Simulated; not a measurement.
All-electron atom: Sg+ in [Rn] 5f14 6d3 7s2 (the NIST ground configuration).

Method: Dirac Kohn-Sham, Slater X-alpha with alpha = 0.667, spin-unpolarised, spherical densities, finite nucleus; open shells fill j = l - 1/2 first; Fermi nuclear charge, rms radius 5.97 fm (estimated from 0.836 A^(1/3) + 0.57 fm); computed with a radial shooting solver on a logarithmic mesh with Libxc functionals.

Energy parts (eV):
part                   energy
total             -1107901.18
kinetic            1493987.65
electron-nucleus  -2987526.09
Hartree             401897.24
exchange            -16259.98

Orbitals (lengths in bohr, moments of r in powers of bohr; r(90%) holds 90 % of the orbital's charge):
| orbital | occ. | eigenvalue (eV) | r(90%) | <r^4> |
|---|---|---|---|---|
| 1s1/2 | 2 | -165005.2 | 0.0206 | 8.846e-08 |
| 2s1/2 | 2 | -32656.02 | 0.0718 | 0.00001103 |
| 2p1/2 | 2 | -31734.59 | 0.0611 | 5.931e-06 |
| 2p3/2 | 4 | -23772.50 | 0.0775 | 0.00001510 |
| 3s1/2 | 2 | -8608.614 | 0.175 | 0.0003939 |
| 3p1/2 | 2 | -8166.074 | 0.167 | 0.0003222 |
| 3p3/2 | 4 | -6265.672 | 0.197 | 0.0006326 |
| 3d3/2 | 4 | -5568.216 | 0.175 | 0.0003854 |
| 3d5/2 | 6 | -5221.468 | 0.183 | 0.0004607 |
| 4s1/2 | 2 | -2377.555 | 0.363 | 0.007516 |
| 4p1/2 | 2 | -2165.681 | 0.361 | 0.007337 |
| 4p3/2 | 4 | -1636.328 | 0.418 | 0.01322 |
| 4d3/2 | 4 | -1303.307 | 0.417 | 0.01282 |
| 4d5/2 | 6 | -1213.059 | 0.432 | 0.01486 |
| 4f5/2 | 6 | -774.1884 | 0.419 | 0.01287 |
| 4f7/2 | 8 | -748.2848 | 0.426 | 0.01379 |
| 5s1/2 | 2 | -581.6746 | 0.714 | 0.1148 |
| 5p1/2 | 2 | -490.1864 | 0.735 | 0.1285 |
| 5p3/2 | 4 | -345.0200 | 0.854 | 0.2347 |
| 5d3/2 | 4 | -211.3180 | 0.936 | 0.3355 |
| 5d5/2 | 6 | -190.2426 | 0.976 | 0.3967 |
| 6s1/2 | 2 | -97.0231 | 1.54 | 2.460 |
| 6p1/2 | 2 | -67.3655 | 1.70 | 3.628 |
| 6p3/2 | 4 | -42.2203 | 2.08 | 8.269 |
| 5f5/2 | 6 | -38.2034 | 1.32 | 1.398 |
| 5f7/2 | 8 | -34.5014 | 1.36 | 1.595 |
| 7s1/2 | 2 | -13.0706 | 4.11 | 122.8 |
| 6d3/2 | 3 | -11.4080 | 3.25 | 49.07 |
| 6d5/2 | 0 | -9.8709 | 3.53 | 67.44 |

The highest occupied level is 6d3/2 at -11.408 eV. Summed over all electrons, <r^2> = 72.44 bohr^2, which gives a Langevin (diamagnetic) susceptibility term of -57.4 x 10^-6 cm^3/mol. The density falls to 0.001 e/bohr^3 at r = 4.47 bohr. The electron density at the nucleus is 2.043e+07 e/bohr^3.

Cost: the calculation behind this needed 0.15 s of wall time on one thread (processor not recorded).
